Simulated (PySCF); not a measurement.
## SMILES C=C[C@H]1CO[C@@H]1C#N, C₆H₇NO

Molfile (atoms numbered from 1):
```
C6H7NO
     RDKit          3D

 15 15  0  0  0  0  0  0  0  0999 V2000
   -2.1140   -1.2097   -0.0492 C   0  0  0  0  0  0  0  0  0  0  0  0
   -1.1278   -0.5511    0.5314 C   0  0  0  0  0  0  0  0  0  0  0  0
   -0.0967    0.2219   -0.2100 C   0  0  1  0  0  0  0  0  0  0  0  0
    0.2731    1.6080    0.3483 C   0  0  0  0  0  0  0  0  0  0  0  0
    1.6187    1.2052    0.6062 O   0  0  0  0  0  0  0  0  0  0  0  0
    1.3789   -0.1236    0.1336 C   0  0  2  0  0  0  0  0  0  0  0  0
    2.1840   -0.4944   -1.0067 C   0  0  0  0  0  0  0  0  0  0  0  0
    2.7862   -0.7789   -1.9356 N   0  0  0  0  0  0  0  0  0  0  0  0
   -2.2348   -1.2225   -1.1197 H   0  0  0  0  0  0  0  0  0  0  0  0
   -2.8412   -1.7610    0.5208 H   0  0  0  0  0  0  0  0  0  0  0  0
   -1.0219   -0.5519    1.6087 H   0  0  0  0  0  0  0  0  0  0  0  0
   -0.2963    0.2173   -1.2823 H   0  0  0  0  0  0  0  0  0  0  0  0
    0.2250    2.4325   -0.3670 H   0  0  0  0  0  0  0  0  0  0  0  0
   -0.2447    1.8866    1.2704 H   0  0  0  0  0  0  0  0  0  0  0  0
    1.5070   -0.8704    0.9292 H   0  0  0  0  0  0  0  0  0  0  0  0
  1  2  2  0
  2  3  1  0
  3  4  1  0
  4  5  1  0
  5  6  1  0
  6  7  1  0
  7  8  3  0
  6  3  1  0
  1  9  1  0
  1 10  1  0
  2 11  1  0
  3 12  1  6
  4 13  1  0
  4 14  1  0
  6 15  1  1
M  END
```

Level of theory: TDDFT B3LYP/def2-SVPD circular dichroism and optical rotation, one conformer, gas phase in PySCF. Geometry: GFN2-xTB.

The molecule is flexible and this is one conformer; a measurement averages over conformers.

**Question.** Draw the ECD and absorption spectra from the lowest 8 states, each a Gaussian of half-width 0.3 eV at 1/e height.

**Answer.** 
```csv
E (eV),λ (nm),Δε (L mol⁻¹ cm⁻¹),ε (L mol⁻¹ cm⁻¹)
5.66,219,-0.40,36.8
5.76,215,-1.12,103
5.86,212,-2.55,235
5.96,208,-4.83,450
6.06,205,-7.79,735
6.16,201,-10.97,1060
6.26,198,-13.74,1360
6.36,195,-15.29,1580
6.46,192,-14.84,1690
6.56,189,-12.31,1870
6.66,186,-8.66,2630
6.76,183,-5.37,4800
6.86,181,-3.28,8870
6.96,178,-1.88,14300
7.06,176,+0.18,19100
7.16,173,+3.92,21100
7.26,171,+8.68,19400
```
Δε uses R in velocity form, ε uses f in length form. Only the states computed contribute, so the short-wavelength end is incomplete.

The PySCF run behind this (15 atoms in its input) needed 58 s of wall time on one thread of Arm Neoverse V2, with a peak memory of 0.88 GiB. The host was shared with other jobs.
